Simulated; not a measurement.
Reactions of H5SbSi, SMILES `[SiH3][SbH2]`.

Program: an electronic-structure code. Geometries: PBE0-D4/def2-TZVP. ΔE: electronic, gas phase. CCSD(T)/CBS is the MP2 limit (def2-TZVPP, def2-QZVPP) plus CCSD(T) − MP2 in def2-TZVPP, frozen cores. This one scheme is used for every species. Functionals use def2-TZVPP. B3LYP here is the variant with VWN-RPA as its local correlation; programs differ in this. Elements past krypton have def2 core potentials. For I, Sb, Te outer-core shells are correlated without core-valence functions, which leaves a few kJ/mol of doubt a bond. Each species was taken in one conformer, which may not be the lowest.

| reaction | ωB97X-V (kcal/mol) | B3LYP-D4 (kcal/mol) | B2PLYP (kcal/mol) | PBE0-D4 (kcal/mol) |
| --- | --- | --- | --- | --- |
| `[SiH3][SbH2]` + `N[SiH2]C(O)F` → `[NH2][SbH][SiH3]` + `OC(F)[SiH3]` | 21.4 | 20.9 | 21.0 | 21.9 |
| `[SiH3][SbH2]` + `CSS` → `CSS[SiH3]` + `[SbH3]` | -5.7 | -5.6 | -5.4 | -4.7 |
| `[SiH3][SbH2]` + H₂Te → `[SbH2][TeH]` + SiH₄ | -10.4 | -11.9 | -11.6 | -10.2 |
| `[SiH3][SbH2]` + `COC1CO1` → `[SiH3]OC1CO1` + `[CH3][SbH2]` | -25.1 | -25.3 | -26.4 | -22.4 |
| `[SiH3][SbH2]` + `O[SiH2]OP` → `P[O][SbH2]` + `O[SiH2][SiH3]` | 36.4 | 36.6 | 37.7 | 36.9 |
| `[SiH3][SbH2]` + `CCC(C)Cl` → `[CH3][SbH][SiH3]` + `CCCCl` | -0.1 | -1.2 | -1.3 | -0.6 |
| `[SiH3][SbH2]` + `C[SiH2]O[SiH3]` → `[SiH3][SbH][SiH3]` + `C[SiH2]O` | 16.2 | 16.4 | 17.1 | 12.3 |
| `[SiH3][SbH2]` + `C=N` → `C=[N][SbH2]` + SiH₄ | 12.6 | 11.8 | 11.6 | 15.2 |
| `[SiH3][SbH2]` + HI → `[SbH2][I]` + SiH₄ | -13.2 | -14.4 | -14.1 | -12.3 |
| `[SiH3][SbH2]` + `ClC[SiH2]Cl` → `ClC[SiH2][SbH2]` + `[SiH3]Cl` | 1.9 | 1.7 | 2.1 | 1.9 |

Q: Give the CCSD(T)/CBS values in the same order. (Estimate.)

A: The calculation gave: 20.8, -5.2, -11.5, -27.0, 37.8, -1.5, 15.0, 13.1, -13.8, 1.4 kcal/mol.

Largest T1 diagnostic: 0.015, for `C=[N][SbH2]`.

Wall-clock times of runs on species here (2 to 14 atoms): PBE0-D4/def2-TZVPP single point (29 runs), 0.25 to 7.5 s each; wB97X-V/def2-TZVPP single point (29 runs), 0.75 to 17 s each; PBE0-D4/def2-TZVP relaxation (29 runs), 1.4 to 63 s each; PBE0-D4/def2-TZVP vibrational analysis (25 runs), 1.5 s to 6.1 min each. They ran on 2 to 4 threads of various AMD EPYC, Arm Neoverse and Intel Xeon processors (where recorded). Some hosts were shared with other jobs. The program was a development build.
